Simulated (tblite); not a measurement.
Parent: `[CH2:1]=[C:2]([CH3:3])[SiH2:4][CH2:5][F:6]` with C1–C2–Si4–C5 120°, C2–Si4–C5–F6 67°, C4H9FSi.

Computed geometry: GFN2-xTB, gas phase. One conformer each, not checked by frequencies here.

```
coordinate of the parent    value
                   C1=C2  1.328 Å
                   C2–C3  1.500 Å
                  C2–Si4  1.890 Å
                  Si4–C5  1.925 Å
                   C5–F6  1.383 Å
                C1–C2–C3   121.2°
               C1–C2–Si4   122.0°
               C3–C2–Si4   116.8°
               C2–Si4–C5   108.9°
               Si4–C5–F6   110.5°
```

How does the shared frame change in `[CH2:1]=[C:2]([CH3:3])[SiH2:4][C@@H:5]([F:6])/[CH:7]=[N:8]\[CH3:9]` with C1–C2–Si4–C5 -92°, C2–Si4–C5–F6 -68°, Si4–C5–C7–N8 80°, C6H12FNSi? Atoms pair as C1 = C1, C2 = C2, C3 = C3, Si4 = Si4, C5 = C5, F6 = F6 (parent first).

| parent | relative | value in the relative | change |
| --- | --- | --- | --- |
| C1=C2 | C1=C2 | 1.328 Å | 0.000 |
| C2–C3 | C2–C3 | 1.500 Å | 0.000 |
| C2–Si4 | C2–Si4 | 1.888 Å | -0.002 |
| Si4–C5 | Si4–C5 | 1.941 Å | +0.016 |
| C5–F6 | C5–F6 | 1.391 Å | +0.008 |
| C1–C2–C3 | C1–C2–C3 | 121.5° | +0.3 |
| C1–C2–Si4 | C1–C2–Si4 | 121.7° | -0.3 |
| C3–C2–Si4 | C3–C2–Si4 | 116.8° | 0.0 |
| C2–Si4–C5 | C2–Si4–C5 | 106.6° | -2.3 |
| Si4–C5–F6 | Si4–C5–F6 | 107.1° | -3.4 |

Of the parent's bonds, Si4–C5 changes most (+0.016 Å). Bonds of the relative outside the shared frame: C5–C7 1.489, C7=N8 1.255, N8–C9 1.432 Å. Point group C1 → C1.

How does the shared frame change in `[CH2:1]=[C:2]([CH3:3])[SiH2:4][C@H:5]([F:6])[CH2:7][OH:8]` with C1–C2–Si4–C5 -125°, C2–Si4–C5–F6 -61°, Si4–C5–C7–O8 -174°, C5–C7–O8–H -55°, C5H11FOSi? Atoms pair as C1 = C1, C2 = C2, C3 = C3, Si4 = Si4, C5 = C5, F6 = F6 (parent first).

| parent | relative | value in the relative | change |
| --- | --- | --- | --- |
| C1=C2 | C1=C2 | 1.328 Å | 0.000 |
| C2–C3 | C2–C3 | 1.500 Å | 0.000 |
| C2–Si4 | C2–Si4 | 1.889 Å | -0.001 |
| Si4–C5 | Si4–C5 | 1.926 Å | +0.001 |
| C5–F6 | C5–F6 | 1.400 Å | +0.017 |
| C1–C2–C3 | C1–C2–C3 | 121.3° | +0.1 |
| C1–C2–Si4 | C1–C2–Si4 | 121.7° | -0.3 |
| C3–C2–Si4 | C3–C2–Si4 | 117.1° | +0.3 |
| C2–Si4–C5 | C2–Si4–C5 | 109.0° | +0.1 |
| Si4–C5–F6 | Si4–C5–F6 | 108.9° | -1.6 |

Of the parent's bonds, C5–F6 changes most (+0.017 Å). Bonds of the relative outside the shared frame: C5–C7 1.522, C7–O8 1.404 Å. Point group C1 → C1.

How does the shared frame change in `[CH2:1]=[C:2]([CH3:3])[SiH2:4][C@H:5]([F:6])[CH2:7][CH3:8]` with C1–C2–Si4–C5 115°, C2–Si4–C5–F6 70°, Si4–C5–C7–C8 -177°, C6H13FSi? Atoms pair as C1 = C1, C2 = C2, C3 = C3, Si4 = Si4, C5 = C5, F6 = F6 (parent first).

```
   parent   relative  value in the relative  change
    C1=C2      C1=C2                1.327 Å  -0.001
    C2–C3      C2–C3                1.500 Å   0.000
   C2–Si4     C2–Si4                1.889 Å  -0.001
   Si4–C5     Si4–C5                1.929 Å  +0.004
    C5–F6      C5–F6                1.397 Å  +0.014
 C1–C2–C3   C1–C2–C3                 121.3°    +0.1
C1–C2–Si4  C1–C2–Si4                 122.2°    +0.2
C3–C2–Si4  C3–C2–Si4                 116.6°    -0.2
C2–Si4–C5  C2–Si4–C5                 107.7°    -1.2
Si4–C5–F6  Si4–C5–F6                 107.9°    -2.6
```

Of the parent's bonds, C5–F6 changes most (+0.014 Å). Bonds of the relative outside the shared frame: C5–C7 1.523, C7–C8 1.525 Å. Point group C1 → C1.

Time and hardware: 4 timed runs behind this (GFN2-xTB geometry optimisation; inputs of 15 to 21 atoms) took 0.41 to 1 s of wall time each, on one thread of various Arm Neoverse and Intel Xeon processors. The hosts were shared with other jobs.
